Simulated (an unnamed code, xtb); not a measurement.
# Ranking isomers of CH2FOSi−

4 gas-phase structures of CH2FOSi−, found in a search over its isomers (lower ones may exist). Each was relaxed with GFN2-xTB:

A. `F[Si-]1CO1`, a singlet
B. a singlet given by its coordinates
C. `[O-]/[SiH]=C/F`, a singlet
D. a singlet given by its coordinates

B (Å):

```tsv
atom	x (Å)	y (Å)	z (Å)
C	-1.4375	-0.9806	1.9528
F	-2.2180	-1.4144	-0.6896
O	-4.1972	-0.3313	0.6994
Si	-2.7315	-0.7591	0.7716
H	-1.5026	-0.4983	2.9232
H	-0.4181	-1.1717	1.6393
```

Close contacts (Å): C1–Si4 1.77, F2–Si4 1.68, O3–Si4 1.53, C1–H5 1.09, C1–H6 1.08.

D (Å):

| atom | x (Å) | y (Å) | z (Å) |
| --- | --- | --- | --- |
| C | 0.1115 | 0.4806 | 0.3790 |
| F | -0.3738 | 1.4510 | 1.3133 |
| O | -0.7274 | -2.1806 | 1.6834 |
| Si | -0.2611 | -1.2522 | 0.5601 |
| H | 0.2995 | -1.9142 | -0.6637 |
| H | 0.1639 | 0.9755 | -0.5908 |

Close contacts (Å): C1–F2 1.43, C1–Si4 1.78, O3–Si4 1.53, C1–H6 1.09, Si4–H5 1.50.

Task: Which do you expect lowest at r2SCAN-D4/def2-SVPD, and how would the others follow?

Result: Calculated order at r2SCAN-D4/def2-SVPD: B (0.0), A (20.0), D (58.3), C (60.1) kcal/mol.

Energies above the lowest of each column, in kcal/mol; the last columns are at B3LYP-D3(BJ)/def2-SVPD geometries and were run for some of them only (a dash: not run or not comparable):

```json
{"structure": "B", "GFN2-xTB": "0.0", "HF/STO-3G": "59.9", "r2SCAN-D4/def2-SVPD": "0.0", "B3LYP-D3(BJ)/def2-SVPD": "0.0", "CCSD(T)/def2-SVPD + ΔMP2/def2-TZVPPD": "0.0"}
{"structure": "A", "GFN2-xTB": "44.0", "HF/STO-3G": "0.0", "r2SCAN-D4/def2-SVPD": "20.0", "B3LYP-D3(BJ)/def2-SVPD": "20.0", "CCSD(T)/def2-SVPD + ΔMP2/def2-TZVPPD": "25.7"}
{"structure": "D", "GFN2-xTB": "36.1", "HF/STO-3G": "85.3", "r2SCAN-D4/def2-SVPD": "58.3", "B3LYP-D3(BJ)/def2-SVPD": "56.0", "CCSD(T)/def2-SVPD + ΔMP2/def2-TZVPPD": "61.5"}
{"structure": "C", "GFN2-xTB": "36.8", "HF/STO-3G": "84.6", "r2SCAN-D4/def2-SVPD": "60.1", "B3LYP-D3(BJ)/def2-SVPD": "–", "CCSD(T)/def2-SVPD + ΔMP2/def2-TZVPPD": "–"}
```

CCSD(T)/def2-SVPD + ΔMP2/def2-TZVPPD puts B lowest of those it was run on; HF/STO-3G picks A. Frequencies (B3LYP-D3(BJ)/def2-SVPD) were run for A, B, D alone. The ΔMP2 step shifts differences by up to 4.5 kcal/mol, which makes them less sure. ΔMP2 is the change of the MP2 energy from the smaller to the larger basis.

Over these structures GFN2-xTB departs from r2SCAN-D4/def2-SVPD by 17.4 kcal/mol on average once a common shift is removed. The r2SCAN-D4/def2-SVPD energy: about 1.5 s on a shared host (unnamed code).

Hardware used for the timed runs behind this: 2 threads of Arm Neoverse V1. The machines were shared, and the unnamed code was a development build.
